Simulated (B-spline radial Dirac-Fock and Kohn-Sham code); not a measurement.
Auger parameter of francium: the M5 level and its strongest M5-NN line

Calculated with an atomic code on a B-spline grid, using Dirac-Fock ΔSCF + Breit + QED. The modified Auger parameter α′ is the binding energy plus the kinetic energy of the Auger electron; it does not depend on the energy zero. For free ions it tends to fall with charge, since less charge screens the final holes.

```
           species           configuration  binding 3d5/2 (eV)  Auger line  kinetic (eV)  α′ (eV)
                Fr                [Rn] 7s1              3003.2    N6N7 J=6        2441.4   5444.6
                Fr                [Rn] 7p1              3004.5    N6N7 J=6        2440.2   5444.7
               Fr⁺  [Xe] 4f14 5d10 6s2 6p6              3009.0    N6N7 J=6        2434.4   5443.5
Fr⁺ (Watson 1.6 Å)  [Xe] 4f14 5d10 6s2 6p6              3000.7    N6N7 J=6        2443.1   5443.8
Fr⁺ (Watson 1.8 Å)  [Xe] 4f14 5d10 6s2 6p6              3001.3    N6N7 J=6        2442.3   5443.6
              Fr²⁺  [Xe] 4f14 5d10 6s2 6p5              3020.7    N6N7 J=6        2421.8   5442.5
              Fr³⁺  [Xe] 4f14 5d10 6s2 6p4              3033.2    N6N7 J=6        2408.4   5441.6
              Fr⁴⁺  [Xe] 4f14 5d10 6s2 6p3              3046.4    N6N7 J=6        2394.4   5440.9
              Fr⁵⁺  [Xe] 4f14 5d10 6s2 6p2              3060.5    N6N7 J=6        2379.8   5440.2
              Fr⁶⁺  [Xe] 4f14 5d10 6s2 6p1              3075.2    N6N7 J=6        2364.5   5439.7
              Fr⁷⁺      [Xe] 4f14 5d10 6s2              3090.5    N6N7 J=6        2348.7   5439.2
```

Timing: 6 of the runs behind this took 44 s to 1.7 min of wall time each (median 66 s), on one thread of various Arm Neoverse and Intel Xeon processors. The hosts were shared with other jobs.
